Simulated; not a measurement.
The numbers below are computed, except where a source is named.
Trend from F to At: ionisation energy by Delta-SCF between NIST ground configurations, and size. Level of theory: scalar-relativistic Kohn-Sham, PBEsol, spin-unpolarised, spherical densities, point nucleus (a radial shooting solver on a logarithmic mesh with Libxc functionals).

[
 {"species": "F", "configuration": "[He] 2s2 2p5", "IE (eV)": "19.317", "NIST (eV)": "17.423", "kind": "exp.", "outermost": "2p", "<r> outermost (bohr)": "1.10", "r at 0.001 e/bohr^3 (bohr)": "3.12"},
 {"species": "Cl", "configuration": "[Ne] 3s2 3p5", "IE (eV)": "13.836", "NIST (eV)": "12.968", "kind": "exp.", "outermost": "3p", "<r> outermost (bohr)": "1.84", "r at 0.001 e/bohr^3 (bohr)": "3.90"},
 {"species": "Br", "configuration": "[Ar] 3d10 4s2 4p5", "IE (eV)": "12.554", "NIST (eV)": "11.814", "kind": "exp.", "outermost": "4p", "<r> outermost (bohr)": "2.10", "r at 0.001 e/bohr^3 (bohr)": "4.15"},
 {"species": "I", "configuration": "[Kr] 4d10 5s2 5p5", "IE (eV)": "11.151", "NIST (eV)": "10.451", "kind": "exp.", "outermost": "5p", "<r> outermost (bohr)": "2.47", "r at 0.001 e/bohr^3 (bohr)": "4.51"},
 {"species": "At", "configuration": "[Hg] 6p5", "IE (eV)": "10.520", "NIST (eV)": "9.318", "kind": "exp.", "outermost": "6p", "<r> outermost (bohr)": "2.63", "r at 0.001 e/bohr^3 (bohr)": "4.65"}
]

Reference values: NIST Atomic Spectra Database (exp. = measured, semi-emp. = semi-empirical, theory = theoretical value adopted there). Spin polarisation and multiplet splitting are left out, so open shells lie too high by an amount that depends on their filling. Spin-orbit splitting is averaged out at the scalar-relativistic level.

Beside tabulated values, note that spin-unpolarised runs miss the spin-polarisation part of the exchange energy of open shells, and scalar-relativistic runs lack spin-orbit coupling.

Timing: 10 timed runs behind this took 0.04 to 0.18 s of wall time each (median 0.11 s), on one thread (processor not recorded).
